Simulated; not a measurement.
The gradient vanishes at this geometry of H4O, reached from a start meant as OH4 (point group Cs).

```xyz
5

O     -0.2464    -0.4268     0.5279
H      0.1005     0.1740     1.2068
H      0.1735     0.3005    -1.3973
H      0.4448    -0.2888    -0.4888
H     -0.4725     0.2409    -0.4888
```
Charge 0, spin multiplicity 1.

### Question
Minimum or saddle, according to r2SCAN/def2-TZVP, restricted?

### Answer
First-order saddle, 2655i cm⁻¹. Harmonic wavenumbers (cm⁻¹): 2655i, 608, 940, 1236, 1491, 1498, 1835, 2434, 3738. The lowest imaginary mode moves mainly H5, H4. Stepping along it and relaxing lowers the energy by 65.0 kcal/mol: it ends as a complex of H2O + H2 (closest contact O1···H4 2.7 Å), SMILES O.[H][H], and the point group is then Cs (minimum of the loosely bound pieces). At the first point: The imaginary wavenumber is large, as is common when light hydrogen atoms move across a high barrier. At the end point: Distances between the pieces and their soft modes are only loosely converged.
